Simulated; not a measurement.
Consider the cleavage of the B–Si bond: `FCO[SiH2]BCl` + ethanol → `CCOBCl` + `FCO[SiH3]`.

Computed with an electronic-structure code on PBE0-D4/def2-TZVP structures; ΔE is electronic, products minus reactants. CBS: MP2 limit from def2 TZ/QZ plus the TZ coupled-cluster correction, frozen cores. DFT in def2-TZVPP. One conformer a species, not always the lowest.

Is it downhill or uphill in electronic energy at CCSD(T)/CBS, and by how much? (An estimate is asked.)

The calculation gave: Downhill: ΔE = -169.0 kJ/mol.

What do these levels give: PBE-D4, PBE0-D4, SCS-MP2/def2-TZVPP, CCSD/def2-TZVPP, SCS-MP2/def2-QZVPP, HF/CBS(def2)? (Best estimate.)

Computed: PBE-D4 -159.3, PBE0-D4 -162.7, SCS-MP2/def2-TZVPP -178.6, CCSD/def2-TZVPP -172.2, SCS-MP2/def2-QZVPP -177.6, HF/CBS(def2) -185.2 kJ/mol.

Largest T1 diagnostic among the species: 0.013.

From PBE to PBE0 (25 % exact exchange), in def2-TZVPP and without D4, ΔE moves by −3.3 kJ/mol. In def2-TZVPP, CCSD(T) changes the Hartree–Fock value by +12.2 kJ/mol (the triples alone add +0.6 kJ/mol) and MP2 changes it by +5.3 kJ/mol.

Wall times of runs on species here (9 to 11 atoms): PBE-D4/def2-TZVPP single point (4 runs), 1.2 to 2.9 s each; CCSD(T)/def2-TZVPP single point (4 runs), 30 s to 3.1 min each. They ran on 2 to 4 threads of various Arm Neoverse and Intel Xeon processors (where recorded). Some hosts were shared with other jobs. The program was a development build.
